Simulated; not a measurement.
Input:

Input:
```yaml
crystal:
  periodic: [false, false, false]
  atoms:
    - {symbol: Be, position_ang: [0.00000000, 0.00000000, 0.00000000]}
    - {symbol: H, position_ang: [0.00000000, 0.00000000, 1.33008694]}
    - {symbol: H, position_ang: [-0.00000000, -0.00000000, -1.33008694]}
basis:
  gaussian:
    orbitals: def2-TZVPD
hamiltonian:
  xc: {name: wB97X}
total_charge: -1
magnetization: {spin_polarized: true, initial_magnetization: 1}
```

**Question.** What final total energy does it print?

**Answer.** -15.87531 Eh (wB97X/def2-TZVPD). The basis has 40 functions.
